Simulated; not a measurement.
The same redistribution along the group B, Al, Ga, In.

Isolated molecules relaxed with PBE0-D4/def2-TZVP; ΔE leaves out vibrations. CCSD(T)/CBS is the MP2 limit (def2-TZVPP, def2-QZVPP) plus CCSD(T) − MP2 in def2-TZVPP, frozen cores. This one scheme is used for every species. DFT in def2-TZVPP. def2 core potentials past Kr. For Ga, In, Se outer-core shells are correlated without core-valence functions, which leaves a few kJ/mol of doubt a bond. Scalar relativity is left out up to krypton. Each species was taken in one conformer, which may not be the lowest.

```csv
reaction,r2SCAN-D4 (kcal/mol),CCSD/CBS(def2) (kcal/mol),PBE-D4 (kcal/mol),ωB97M-V (kcal/mol),CCSD(T)/CBS(def2) (kcal/mol)
`OB(Cl)Cl` + `OC(F)([SiH3])[SeH]` → `ClB(Cl)[SeH]` + `OC(O)(F)[SiH3]`,11.9,12.2,11.8,12.7,12.3
`[OH][Al]([Cl])[Cl]` + `OC(F)([SiH3])[SeH]` → `[Cl][Al]([Cl])[SeH]` + `OC(O)(F)[SiH3]`,-0.9,-0.5,-1.1,-1.1,0.0
`[OH][Ga]([Cl])[Cl]` + `OC(F)([SiH3])[SeH]` → `[Cl][Ga]([Cl])[SeH]` + `OC(O)(F)[SiH3]`,-16.8,-16.4,-16.1,-17.1,-15.5
`[OH][In]([Cl])[Cl]` + `OC(F)([SiH3])[SeH]` → `[Cl][In]([Cl])[SeH]` + `OC(O)(F)[SiH3]`,-26.2,-25.9,-24.4,-26.6,-24.6
```

Largest T1 diagnostic: 0.014, for `[OH][In]([Cl])[Cl]`.

Wall times of runs on species here (5 to 10 atoms): PBE-D4/def2-TZVPP single point (10 runs), 1.6 to 4.5 s each; PBE0-D4/def2-TZVP vibrational analysis (9 runs), 37 s to 2.8 min each. They ran on 2 to 4 threads of various AMD EPYC and Arm Neoverse processors (where recorded). Some hosts were shared with other jobs. The program was a development build.
